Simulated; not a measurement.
The dubnium ion Db5+, configuration [Rn] 5f14. Method: scalar-relativistic Kohn-Sham, BLYP, spin-polarised, spherical densities, finite nucleus; Fermi nuclear charge, rms radius 5.96 fm (estimated from 0.836 A^(1/3) + 0.57 fm); computed with a radial shooting solver on a logarithmic mesh with Libxc functionals. Some entries of the table are withheld. Estimate them.

orbital,occ.,eigenvalue (eV),r(max) (bohr),<r^2> (bohr^2)
1s,2,-161694.4,0.006214,0.0001756
2s,2,-31955.63,0.03880,0.002575
2p,6,-25059.36,0.03476,0.002515
3s,2,(1),0.1112,0.01660
3p,6,-6578.126,0.1176,0.01900
3d,10,-5287.510,0.09688,0.01606
4s,2,-2352.203,0.2463,(2)
4p,6,-1748.285,0.2703,0.09125
4d,10,-1256.442,0.2727,0.09842
4f,14,-775.4244,0.2315,0.09105
5s,2,-604.1629,0.4961,0.2969
5p,6,-407.3035,0.5604,0.3898
5d,10,-234.4817,0.6208,0.5161
6s,2,-136.7935,1.020,1.355
6p,6,(3),1.238,2.098
5f,14,-76.5309,0.7213,0.9323

Answer. 
(1) 3s eigenvalue (eV): -8438.400
(2) 4s <r^2> (bohr^2): 0.07468
(3) 6p eigenvalue (eV): -88.7425

The run behind this took 0.34 s of wall time on one thread (processor not recorded).
